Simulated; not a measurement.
Reactions of C$_{2}$H$_{7}$BSe, SMILES `BC(C)[SeH]`.

Gas-phase electronic energies from the program, PBE0-D4/def2-TZVP geometries. CBS: MP2 limit from def2 TZ/QZ plus the TZ coupled-cluster correction, frozen cores. This one scheme is used for every species. def2 core potentials past Kr. For I, Se outer-core shells are correlated without core-valence functions, which leaves a few kJ/mol of doubt a bond. Scalar relativity is left out up to krypton. Each species was taken in one conformer, which may not be the lowest. Close contacts that the SMILES don't draw, and that count in the energies: I···B 2.47 Å in `BC(Cl)I`; Se···B 2.35 Å in `CBC[SeH]`; Cl···B 2.13 Å in `BC(C)Cl`.

**Question.** Order these by ΔE at CCSD(T)/CBS, lowest first. (Best estimate.)
A. `BC(C)[SeH]` + `CN[SiH2]N` → `BN[SiH2]NC` + `CC[SeH]`
B. `BC(C)[SeH]` + `O[Si](F)(Cl)O[SiH3]` → `B[Si](F)(Cl)O[SiH3]` + `CC(O)[SeH]`
C. `BC(C)[SeH]` + `OC(Cl)I` → `BC(Cl)I` + `CC(O)[SeH]`
D. `BC(C)[SeH]` + `OB[SiH3]` → `BOB[SiH3]` + `CC[SeH]`
E. `BC(C)[SeH]` + HCl → `BC(C)Cl` + H₂Se
F. `BC(C)[SeH]` + `OC(F)F` → `BC(F)F` + `CC(O)[SeH]`
G. `BC(C)[SeH]` → `CBC[SeH]`
H. `BC(C)[SeH]` + `NCCN` → `BNCCN` + `CC[SeH]`

**Answer.** H (-162.8 kJ/mol), A (-141.6 kJ/mol), D (-107.8 kJ/mol), G (-78.8 kJ/mol), C (-22.5 kJ/mol), E (+1.1 kJ/mol), F (+92.0 kJ/mol), B (+220.1 kJ/mol).

Largest T1 diagnostic: 0.014, for `OB[SiH3]`.

Wall-clock times of runs on species here (2 to 14 atoms): PBE0-D4/def2-TZVP relaxation (19 runs), 0.65 s to 2.4 min each on 2 to 4 threads, plus one NVIDIA H100 GPU for one of the runs; PBE0-D4/def2-TZVP vibrational analysis (13 runs), 1.5 s to 4.3 min each on 2 to 4 threads. They ran on various AMD EPYC and Arm Neoverse processors (where recorded). Some hosts and some GPUs were shared with other jobs. The program was a development build.
